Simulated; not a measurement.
Values are calculated unless marked as measured or tabulated.
Pu0.6+, 93.4 electrons, occupied as [Hg] 5f6 6p(up 3, down 2.4) 7s2 (fractional occupations, a model configuration).

Code: a radial shooting solver on a logarithmic mesh with Libxc functionals. Model: scalar-relativistic Kohn-Sham, PBEsol, spin-polarised, spherical densities, point nucleus; open shells are filled with parallel spins first (spin-orbit coupling, left out, can overturn this in heavy ions).

Energy parts (eV):
total: -804466.10
kinetic: 956515.13
electron-nucleus: -2045943.08
Hartree: 298128.03
exchange-correlation: -13166.18

Orbitals (lengths in bohr, moments of r in powers of bohr; <r^-3> diverges for s and p1/2):
1s up: occ. 1; eigenvalue (eV) -122376.7; <r^2> 0.0002456
1s down: occ. 1; eigenvalue (eV) -122376.6; <r^2> 0.0002456
2s up: occ. 1; eigenvalue (eV) -23073.48; <r^2> 0.003661
2s down: occ. 1; eigenvalue (eV) -23073.45; <r^2> 0.003661
2p up: occ. 3; eigenvalue (eV) -19006.65; <r^2> 0.003317; <r^-3> 52110
2p down: occ. 3; eigenvalue (eV) -19006.61; <r^2> 0.003317; <r^-3> 52110
3s up: occ. 1; eigenvalue (eV) -5868.658; <r^2> 0.02346
3s down: occ. 1; eigenvalue (eV) -5868.070; <r^2> 0.02346
3p up: occ. 3; eigenvalue (eV) -4746.587; <r^2> 0.02541; <r^-3> 12750
3p down: occ. 3; eigenvalue (eV) -4745.973; <r^2> 0.02541; <r^-3> 12750
3d up: occ. 5; eigenvalue (eV) -3809.455; <r^2> 0.02119; <r^-3> 1388
3d down: occ. 5; eigenvalue (eV) -3808.968; <r^2> 0.02119; <r^-3> 1388
4s up: occ. 1; eigenvalue (eV) -1516.578; <r^2> 0.1078
4s down: occ. 1; eigenvalue (eV) -1516.161; <r^2> 0.1078
4p up: occ. 3; eigenvalue (eV) -1150.613; <r^2> 0.1267; <r^-3> 3391
4p down: occ. 3; eigenvalue (eV) -1150.248; <r^2> 0.1267; <r^-3> 3390
4d up: occ. 5; eigenvalue (eV) -794.9189; <r^2> 0.1379; <r^-3> 337.9
4d down: occ. 5; eigenvalue (eV) -794.5180; <r^2> 0.1379; <r^-3> 337.8
4f up: occ. 7; eigenvalue (eV) -421.9017; <r^2> 0.1355; <r^-3> 76.21
4f down: occ. 7; eigenvalue (eV) -421.3033; <r^2> 0.1353; <r^-3> 76.22
5s up: occ. 1; eigenvalue (eV) -343.4168; <r^2> 0.4571
5s down: occ. 1; eigenvalue (eV) -341.4695; <r^2> 0.4551
5p up: occ. 3; eigenvalue (eV) -229.3015; <r^2> 0.5851; <r^-3> 819.7
5p down: occ. 3; eigenvalue (eV) -226.7604; <r^2> 0.5815; <r^-3> 827.3
5d up: occ. 5; eigenvalue (eV) -112.6537; <r^2> 0.8116; <r^-3> 66.79
5d down: occ. 5; eigenvalue (eV) -109.4810; <r^2> 0.8053; <r^-3> 67.69
6s up: occ. 1; eigenvalue (eV) -56.0955; <r^2> 2.214
6s down: occ. 1; eigenvalue (eV) -52.4417; <r^2> 2.252
6p up: occ. 3; eigenvalue (eV) -28.9386; <r^2> 3.434; <r^-3> 130.6
6p down: occ. 2.4; eigenvalue (eV) -25.9986; <r^2> 3.597; <r^-3> 123.0
5f up: occ. 6; eigenvalue (eV) -8.7821; <r^2> 2.308; <r^-3> 6.645
7s up: occ. 1; eigenvalue (eV) -7.7813; <r^2> 15.28
7s down: occ. 1; eigenvalue (eV) -7.2317; <r^2> 16.59
5f down: occ. 0; eigenvalue (eV) -5.3923; <r^2> 2.719; <r^-3> 6.354

The highest occupied level is 7s down at -7.232 eV. The density falls to 0.001 e/bohr^3 at r = 5.02 bohr.

The run behind this took 0.38 s (wall time) on one thread (processor not recorded).
